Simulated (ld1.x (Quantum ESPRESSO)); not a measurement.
**Pseudopotential generation for Yb (Z = 70): RRKJ, LDA (PZ), scalar-relativistic.**

```json
{
 "Element": "Yb (Z = 70)",
 "Generator": "ld1.x (Quantum ESPRESSO) 7.5",
 "Type": "norm-conserving RRKJ (Kleinman–Bylander form)",
 "Functional": "LDA (PZ)",
 "Relativity": "scalar-relativistic",
 "Frozen core": "[Kr] 4d10 5s2",
 "Valence charge": "22",
 "Reference configuration": "4f14 5p6 5d0 6s1 6p0 (charge +1)",
 "Partial waves": "6s (bound): rc 3.35 bohr; 5p (bound): rc 0.60 bohr; 4f (bound): rc 1.25 bohr; 5d (bound, empty): rc 2.85 bohr",
 "Local potential": "the d channel",
 "Core correction": "Bessel-smoothed model core inside 0.55 bohr",
 "rho0": "0.001"
}
```

All-electron outer shells of the reference configuration (LDA (PZ), scalar-relativistic, ld1.x):

| shell | level (eV) | outermost node (bohr) | outermost maximum (bohr) |
| --- | --- | --- | --- |
| 4d | -184.58 | 0.24 | 0.49 |
| 5s | -61.99 | 0.58 | 1.07 |
| 5p | -34.46 | 0.62 | 1.24 |
| 4f | -10.06 | – | 0.49 |
| 6s | -9.56 | 1.46 | 3.05 |
| 5d | -6.75 | 0.70 | 1.97 |
| 6p | -5.67 | 1.78 | 4.01 |

Question: Does this generation succeed?

Answer: No. ld1.x (Quantum ESPRESSO) 7.5 stopped with "run_pseudo: Errors in PS-KS equation": the pseudo-atom solver did not find the valence states with the expected number of nodes, which is the usual sign of a ghost state. The 5p radius of 0.60 bohr lies inside the outermost node of the all-electron wave at 0.62 bohr. Before that it printed "Warning: n=2, l=1 expected 0 nodes, found 1".

The calculation behind this lasted 0.48 s of wall time on one thread (processor not recorded).
